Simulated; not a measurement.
## Molecular dynamics of FGe2H5

The input (input.yaml):

```yaml
crystal:
  periodic: [false, false, false]
  atoms:
    - { symbol: Ge, position_ang: [0.025956, 0.067232, 0.008328] }
    - { symbol: Ge, position_ang: [-0.002554, 6.2e-05, 2.430953] }
    - { symbol: H, position_ang: [-1.437972, -0.226649, 2.932338] }
    - { symbol: H, position_ang: [0.902906, -1.137079, 2.930837] }
    - { symbol: H, position_ang: [0.518593, 1.341244, 2.980452] }
    - { symbol: H, position_ang: [1.440584, 0.183799, -0.590696] }
    - { symbol: H, position_ang: [-0.906233, 1.138455, -0.588746] }
    - { symbol: F, position_ang: [-0.600881, -1.473165, -0.543066] }
basis:
  gaussian: { orbitals: def2-SVP }
hamiltonian:
  xc: pbe0
md:
  timestep: 0.5
  n_steps: 300
  ensemble: nvt_nose_hoover
  temperature: 300.0
  initial_velocities: maxwell_boltzmann
  seed: 821378
  temperature_schedule:
    - { n_steps: 75, end_temperature: 300.0 }
    - { n_steps: 225, end_temperature: 600.0 }
```

Launched with:

```bash
$ dft run input.yaml --threads 2 --pin off --max-ram 3072MiB --backend cpu --events-out ev --progress --plain --runs-dir out
```

It starts from a relaxed structure.

Output, in part (step lines, the closing report, with atoms numbered from 0):

```
md step     0: t =     0.00 fs  T =   300.0 K (target 300.0 K)  F+E_penalty+E_count = -115802.26469355 eV  E_kin = 0.232668 eV  conserved = -115802.03202556 eV  (25 SCF iters)
md step     1: t =     0.50 fs  T =   298.0 K (target 300.0 K)  F+E_penalty+E_count = -115802.26312988 eV  E_kin = 0.231121 eV  conserved = -115802.03200933 eV  (28 SCF iters)
md step     2: t =     1.00 fs  T =   292.3 K (target 300.0 K)  F+E_penalty+E_count = -115802.25869017 eV  E_kin = 0.226716 eV  conserved = -115802.03197477 eV  (29 SCF iters)
md step     3: t =     1.50 fs  T =   283.6 K (target 300.0 K)  F+E_penalty+E_count = -115802.25190485 eV  E_kin = 0.219978 eV  conserved = -115802.03192732 eV  (29 SCF iters)
md step     4: t =     2.00 fs  T =   272.9 K (target 300.0 K)  F+E_penalty+E_count = -115802.24351500 eV  E_kin = 0.211642 eV  conserved = -115802.03187421 eV  (28 SCF iters)
md step     5: t =     2.50 fs  T =   261.1 K (target 300.0 K)  F+E_penalty+E_count = -115802.23435671 eV  E_kin = 0.202537 eV  conserved = -115802.03182266 eV  (29 SCF iters)
md step     6: t =     3.00 fs  T =   249.5 K (target 300.0 K)  F+E_penalty+E_count = -115802.22524220 eV  E_kin = 0.193469 eV  conserved = -115802.03177966 eV  (22 SCF iters)
md step     7: t =     3.50 fs  T =   238.7 K (target 300.0 K)  F+E_penalty+E_count = -115802.21685127 eV  E_kin = 0.185112 eV  conserved = -115802.03175033 eV  (23 SCF iters)
[... lines left out ...]
md step   297: t =   148.50 fs  T =   413.8 K (target 595.3 K)  F+E_penalty+E_count = -115802.20457313 eV  E_kin = 0.320917 eV  conserved = -115802.03191043 eV  (29 SCF iters)
md step   298: t =   149.00 fs  T =   413.3 K (target 596.7 K)  F+E_penalty+E_count = -115802.20296152 eV  E_kin = 0.320508 eV  conserved = -115802.03184403 eV  (29 SCF iters)
md step   299: t =   149.50 fs  T =   410.2 K (target 598.0 K)  F+E_penalty+E_count = -115802.19935049 eV  E_kin = 0.318099 eV  conserved = -115802.03176461 eV  (29 SCF iters)
md step   300: t =   150.00 fs  T =   406.1 K (target 599.3 K)  F+E_penalty+E_count = -115802.19500161 eV  E_kin = 0.314929 eV  conserved = -115802.03168771 eV  (25 SCF iters)
Total energy: -115802.19502918 eV, -4255.6521737754 hartree
Atom 0 at     0.009214     0.037394     0.033971 Å, force     0.529697     0.417693    -0.344777 eV/Å
Atom 1 at     0.007381     0.019723     2.436527 Å, force    -0.900054    -0.811374     0.198600 eV/Å
Atom 2 at    -1.413941    -0.197822     3.051178 Å, force     0.349789     0.114310    -0.219268 eV/Å
Atom 3 at     0.913784    -1.070698     2.995768 Å, force     0.175037    -0.205628     0.003768 eV/Å
Atom 4 at     0.547955     1.337738     2.886088 Å, force     0.275424     0.812319     0.225059 eV/Å
Atom 5 at     1.506555     0.186878    -0.434223 Å, force    -0.544569    -0.039351     0.023646 eV/Å
Atom 6 at    -0.903093     1.136936    -0.564211 Å, force     0.145887    -0.065903     0.056572 eV/Å
Atom 7 at    -0.581933    -1.439208    -0.676758 Å, force    -0.031210    -0.222068     0.056400 eV/Å
Dipole moment:     0.126183     0.338916     0.229149 e Å
```

The steps, from the saved trajectory:

| time (fs) | T (K) | potential energy less start (eV) | conserved less start (meV/atom) |
| --- | --- | --- | --- |
| 0 | 300 | 0.000 | 0.00 |
| 5 | 216 | 0.065 | 0.03 |
| 10 | 140 | 0.124 | 0.03 |
| 15 | 156 | 0.112 | 0.01 |
| 20 | 187 | 0.089 | 0.03 |
| 25 | 221 | 0.064 | 0.02 |
| 30 | 183 | 0.096 | 0.01 |
| 35 | 101 | 0.161 | 0.04 |
| 40 | 124 | 0.144 | 0.02 |
| 45 | 151 | 0.124 | 0.02 |
| 50 | 152 | 0.127 | 0.04 |
| 55 | 159 | 0.125 | 0.01 |
| 60 | 85 | 0.184 | 0.03 |
| 65 | 40 | 0.221 | 0.05 |
| 70 | 127 | 0.156 | 0.01 |
| 75 | 165 | 0.130 | 0.03 |
| 80 | 137 | 0.159 | 0.04 |
| 85 | 94 | 0.196 | 0.02 |
| 90 | 75 | 0.214 | 0.05 |
| 95 | 174 | 0.142 | 0.03 |
| 100 | 264 | 0.082 | 0.01 |
| 105 | 209 | 0.136 | 0.05 |
| 110 | 182 | 0.166 | 0.04 |
| 115 | 194 | 0.164 | 0.03 |
| 120 | 235 | 0.141 | 0.06 |
| 125 | 357 | 0.059 | 0.02 |
| 130 | 359 | 0.070 | 0.03 |
| 135 | 243 | 0.171 | 0.06 |
| 140 | 224 | 0.193 | 0.03 |
| 145 | 301 | 0.141 | 0.04 |
| 150 | 406 | 0.070 | 0.04 |

All steps were run. The conserved energy stayed within 0.069 meV per atom of its start (net change 0.042 meV per atom), so the integration is sound. The schedule's set-point averaged 500 K over the second half and the system 224 K, so it lags behind the ramp. A run of 0.15 ps of so small a system gives no equilibrium averages.

The same pairs are bonded in the first frame and the last. Pairs count as bonded within 1.25 times the sum of covalent radii (0.12 Å more for H–H).

Last frame:

```xyz
8
Properties=species:S:1:pos:R:3
Ge 0.009 0.037 0.034
Ge 0.007 0.020 2.437
H -1.414 -0.198 3.051
H 0.914 -1.071 2.996
H 0.548 1.338 2.886
H 1.507 0.187 -0.434
H -0.903 1.137 -0.564
F -0.582 -1.439 -0.677
```

The run took 14 min on 2 threads of Arm Neoverse V1, on a shared host, peak memory 0.24 GiB.
